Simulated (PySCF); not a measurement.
# From computed data to an observable: oscillator strength and radiative lifetime

B(F)(Cl)2(NH3) (BCl2FH3N), SMILES FB(Cl)Cl.N (of its parts, which are bonded in the computed structure), neutral, multiplicity 1.

Coordinates come from a TPSSh-D3(BJ)/def2-SVP optimisation.

TDA-ωB97X/def2-SVPD (PySCF) puts the first singlet state with f over 0.02 at 7.86 eV (vertical), with the transition dipole (0.000, 0.000, -0.352) in atomic units.

Task: Find the oscillator strength, the wavelength and the radiative lifetime that this transition would have in vacuum if emission retraced absorption.

Result: 
|μ|² = 0.1239 au, so |μ| = 0.89 D. ΔE = 7.86/27.211 = 0.2888 hartree. f = (2/3) ΔE |μ|² = 0.024 (the program prints 0.024).
λ = 1239.84/7.86 = 158 nm; ν = 63395 cm⁻¹.
Einstein's coefficient A = 0.6670 ν² f s⁻¹ (ν in cm⁻¹) = 6.4e7 s⁻¹, so τ = 1/A = 16 ns. This state is S1. The figure is the radiative limit of this one transition; relaxation, internal conversion, crossing to triplets and a medium change what is measured.
